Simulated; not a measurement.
Program: an electronic-structure code. Geometries: PBE0-D4/def2-TZVP. ΔE: electronic, gas phase. CCSD(T)/CBS adds triple-zeta CCSD(T) − MP2 to the extrapolated MP2 energy (def2 sets, frozen cores). DFT in def2-TZVPP. def2 core potentials past Kr. For Sn outer-core shells are correlated without core-valence functions, which leaves a few kJ/mol of doubt a bond. One conformer a species, not always the lowest.

Consider the redistribution: `N[CH2][SnH2][NH2]` + `O[SiH2][AlH][SiH3]` → `N[CH2][SnH3]` + `[NH2][Al]([SiH3])[SiH2]O`.

`N[CH2][SnH2][NH2]`:

Z-matrix (Å, degrees):
```
C
Sn 1 2.161
N 1 1.457 2 107.6
H 1 1.093 2 106.1 3 -116.5
H 1 1.099 2 111.0 3 127.2
N 2 2.033 1 110.8 3 61.8
H 2 1.714 1 107.9 3 -54.4
H 2 1.711 1 113.4 3 -178.3
H 3 1.013 1 111.4 2 -173.3
H 3 1.012 1 111.1 2 67.7
H 6 1.013 2 111.3 1 -37.8
H 6 1.012 2 112.4 1 82.4
```

`O[SiH2][AlH][SiH3]`:

```xyz
11

O     1.044    0.294    2.185
Si    0.292    1.499    1.323
Al   -0.343    0.743   -0.940
Si   -0.325   -1.675   -1.409
H     0.678   -0.588    2.112
H     1.263    2.627    1.305
H    -0.919    1.997    2.051
H    -0.765    1.760   -2.089
H    -0.161   -2.478   -0.161
H    -1.577   -2.144   -2.071
H     0.814   -2.034   -2.305
```

`N[CH2][SnH3]`:

Cartesian coordinates in Å:
```
N -0.689 1.106 0.926
C 0.381 0.741 0.010
Sn 0.030 -1.252 -0.737
H -0.679 0.522 1.752
H -0.591 2.065 1.239
H 0.350 1.403 -0.858
H 1.397 0.797 0.424
H -0.320 -2.267 0.596
H 1.416 -1.854 -1.542
H -1.296 -1.262 -1.811
```

`[NH2][Al]([SiH3])[SiH2]O`:

```xyz
13

N    -0.273    0.494    1.954
Al   -0.047   -0.189    0.335
Si   -0.670   -2.545    0.015
Si    0.835    1.380   -1.355
O     0.875    2.951   -0.804
H    -0.628   -0.006    2.754
H    -0.012    1.431    2.218
H     0.483   -3.352   -0.482
H    -1.149   -3.187    1.274
H    -1.759   -2.689   -0.995
H     0.061    1.296   -2.635
H     2.250    1.071   -1.707
H     0.033    3.345   -0.573
```

```
             level  ΔE (kJ/mol)
            PBE-D4       -108.7
SCS-MP2/def2-TZVPP       -108.1
     HF/def2-QZVPP       -108.9
    CCSD/CBS(def2)       -106.2
```

Problem. What does CCSD(T)/CBS give? (Estimate.)

Solution. The calculation gave: -105.6 kJ/mol. The listed levels differ from it by -3.1, -2.5, -3.3, -0.6 kJ/mol.

Largest T1 diagnostic among the species: 0.013.

CCSD(T)/CBS has its own doubt, a few kJ/mol and more with outer-core shells, so smaller differences from it don't rank the levels.

Wall-clock times of runs on species here (10 to 13 atoms): PBE-D4/def2-TZVPP single point (4 runs), 2.5 to 3.6 s each; PBE0-D4/def2-TZVPP single point (4 runs), 2.7 to 4.8 s each; MP2/def2-QZVPP single point (4 runs), 18 to 35 s each; PBE0-D4/def2-TZVP relaxation (4 runs), 22 s to 1.9 min each; PBE0-D4/def2-TZVP vibrational analysis (3 runs), 2 to 4 min each; CCSD(T)/def2-TZVPP single point (4 runs), 89 s to 5 min each. They ran on 2 to 4 threads of Arm Neoverse V1 or Arm Neoverse V2. The hosts were shared with other jobs. The program was a development build.
